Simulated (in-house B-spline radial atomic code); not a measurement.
Cm⁶⁺: [Xe] 4f14 5d10 5f5 6s2 (6p1/2)1 (6p3/2)4 (with a hole in an inner shell)

Method: Dirac-Hartree-Fock, average of the jj configuration, Fermi nucleus of rms radius 5.81532 fm. Calculated with an all-electron radial atomic-structure program (B-spline basis).

Z_r = [3n² - l(l+1)]/(2<r>); Z_e = n√(-2ε); the last column is Slater's effective charge. Values are occupation-weighted means over j. An effective charge above Z reflects the relativistic contraction of the inner shells.

```
shell  electrons   ε (eV)  <r> (bohr)     Z_r    Z_e  Slater
   1s          2  -129280     0.01281  117.12  97.48   95.70
   2s          2   -24807     0.05288  113.46  85.40   91.85
   2p          6   -20771     0.04978  100.45  78.15   91.85
   3s          2  -6497.8      0.1378   97.94  65.56   84.75
   3p          6  -5356.2      0.1421   87.98  59.52   84.75
   3d         10    -4233      0.1313   79.99  52.92   74.85
   4s          2  -1804.5      0.2984   80.42  46.07   68.25
   4p          6    -1421      0.3203   71.81  40.88   68.25
   4d         10  -997.81      0.3341   62.86  34.26   56.85
   4f         14  -585.04      0.3273   54.99  26.23   45.45
   5s          2  -486.09      0.6167   60.80  29.89   38.35
   5p          6  -360.28       0.688   53.05  25.73   38.35
   5d         10  -213.43      0.8003   43.11  19.80   24.85
   6s          2  -135.86       1.308   41.29  18.96   14.35
   6p          5    -97.7       1.546   34.27  16.08   14.35
   5f          5  -86.746       1.075   29.30  12.63   16.60
```

The least bound orbital is 5f7/2 at -86.22 eV, while the most diffuse is 6p3/2 (<r> = 1.581 bohr against 1.084 bohr): energy order and size order differ.

For the 1s electron the small component carries 14.1 % of the norm, the zero-frequency Breit interaction raises the level by 593.8 eV, self-energy by 417.3 eV, and vacuum polarisation lowers it by 111 eV.

The run behind this took 1.5 s of wall time on one thread (processor not recorded).
